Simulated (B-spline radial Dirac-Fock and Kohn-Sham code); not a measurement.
**How core holes in Hs⁵⁺ decay**

System: the Hs⁵⁺ ion, configuration [Rn] 5f14 6d3 (predicted ground configuration).

Level of theory: independent-particle radiative and Coulomb Auger rates from relativistic LDA hole-state orbitals, with Dirac-Fock energies; an atomic code on a B-spline grid.

Partial widths are in eV. Coster-Kronig decay leaves a hole in the same principal shell; its rates are the weakest part of the model, often 1.5 to 2.5 times too large and more for N holes. Holes without an open Auger channel, or with an unreliable SCF state, are not listed.

```
      hole  radiative  Auger  Coster-Kronig  total  fluorescence yield  lifetime (fs)
    K (1s)        171   2.99              0    174               0.983        0.00379
   L1 (2s)       5.84   2.50           12.4   20.7               0.282         0.0318
L2 (2p1/2)       9.43   3.19           2.44   15.1               0.626         0.0437
L3 (2p3/2)       7.54   5.59              0   13.1               0.574         0.0501
   M1 (3s)      0.339   2.06           18.8   21.2              0.0160         0.0311
M2 (3p1/2)      0.327   2.13           15.0   17.4              0.0188         0.0377
M3 (3p3/2)      0.367   3.51           10.4   14.3              0.0257         0.0460
M4 (3d3/2)      0.526   4.86          0.643   6.03              0.0872          0.109
M5 (3d5/2)      0.473   5.28              0   5.75              0.0822          0.114
   N1 (4s)     0.0281  0.804           13.9   14.8             0.00190         0.0446
N2 (4p1/2)     0.0313  0.858           14.7   15.6                   ?              ?
N3 (4p3/2)     0.0192   1.04           8.71   9.78             0.00197         0.0673
N4 (4d3/2)     0.0145   1.23           4.96   6.20             0.00234          0.106
N5 (4d5/2)     0.0115   1.40           5.55   6.96             0.00166         0.0946
N6 (4f5/2)   0.000523   1.25              0   1.25            0.000417          0.525
N7 (4f7/2)   0.000449   1.37              0   1.37            0.000328          0.481
```

Problem. What are the fluorescence yield and the lifetime of the N2 (4p1/2) hole?

Solution. The yield is the radiative width over the total, 0.00201, and the lifetime is ħ/Γ = 0.0422 fs.

Values without a named source are computed, but for edge energies of neutral atoms, which are taken from tables.
